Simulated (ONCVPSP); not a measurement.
## U (Z = 92): one change to an ONCV potential, before and after

| Item | Value |
| --- | --- |
| Element | uranium (U) |
| Generator | ONCVPSP 4.0.1 |
| Type | optimised norm-conserving Vanderbilt (ONCV) |
| Functional | PBE |
| Relativity | scalar-relativistic |
| Frozen core | [Xe] 4f14 5d10 |
| Valence charge | 14 |
| Reference configuration | 5f3 6s2 6p6 (charge +3) |
| Partial waves | 6s: rc 2.30 bohr, ncon 4, nbas 8, qcut 5.3 1/bohr, 2 projectors, debl 2.1 Ha; 6p: rc 2.00 bohr, ncon 4, nbas 7, qcut 3.9 1/bohr, 2 projectors, debl 0.6 Ha; d scattering state at 0.07 Ha: rc 1.80 bohr, ncon 3, nbas 8, qcut 6 1/bohr, 2 projectors, debl 3 Ha; 5f: rc 2.00 bohr, ncon 3, nbas 7, qcut 7 1/bohr, 2 projectors, debl 3.3 Ha |
| Local potential | polynomial inside 1.70 bohr (lpopt 3, dvloc0 -1 Ha) |
| Core correction | none |

In the s channel the program set the typed energies aside and used -2.590, 0.050 Ha. In the p channel the program set the typed energies aside and used -1.672, 0.250 Ha. In the d channel the program set the typed energies aside and used 0.050, 3.050 Ha.

All-electron outer shells of the reference configuration (PBE, scalar-relativistic, ld1.x):

```
shell  level (eV)  outermost node (bohr)  outermost maximum (bohr)
   6p      -45.51                   0.89                      1.61
   5f      -25.72                   0.44                      1.05
```

Change: fully relativistic. In the s channel the program set the typed energies aside and used -2.578, 0.050 Ha. In the p channel the program set the typed energies aside and used -1.585, 0.250 Ha (j = l + 1/2; the other j can differ). In the d channel the program set the typed energies aside and used 0.050, 3.050 Ha (j = l + 1/2; the other j can differ).

Cutoffs: the cutoffs (Ha) at which the residual kinetic energy of the hardest occupied pseudo-wave falls to 1 and 0.1 mHa per electron; they do not see the model core or the augmentation charge, which bear on the density cutoff. Errors are all-electron minus pseudo energies relative to the spin-unpolarised reference configuration.

Task: What does the change do?

Result: The potential gets neither clearly harder nor softer (30 Ha and 44 Ha → 29 Ha and 45 Ha); of the 3 tests that both files solve, the error grows in 0 and shrinks in 3 by more than 15 % and 0.3 meV (median size 62.9 → 34.8 meV); neither file shows a bound ghost.

| quantity | base | changed |
| --- | --- | --- |
| cutoff, loose | 30 Ha | 29 Ha |
| cutoff, tight | 44 Ha | 45 Ha |
| loose cutoff by channel | s 10 Ha, p 30 Ha, f 23 Ha | s 10 Ha, p 29 Ha, f 23 Ha |
| bound ghosts | none | none |
| GHOST(+) flags under 300 eV | s at 58.8 eV | s at 58.1 eV, p3/2 at 119.3 eV |
| tests with a reliable result | 3 of 4 | 3 of 4 |
| error for 5f3 6s2 6p6 6d1 7s1, meV [ΔE -30.19 → -30.16 eV] | +70 | +41 |
| error for 5f3 6s2 6p6 6d1, meV [ΔE -18.15 → -18.11 eV] | +59 | +35 |
| error for 5f3 6s2 6p6 6d1 7p1, meV [ΔE -26.19 → -26.25 eV] | +63 | +35 |
| s: phases at 2.33 bohr within 0.05 rad from the reference energy up to (Ha; the scan ends near 5) | 2.1 | 2.0 |

The phases are scanned on a grid, which can step over a narrow ghost, so a range of agreement may be shorter than given.

Time and hardware: of two timed runs behind this, the shorter took 6.5 s of wall time and the longer 10 s, on one thread (processor not recorded).
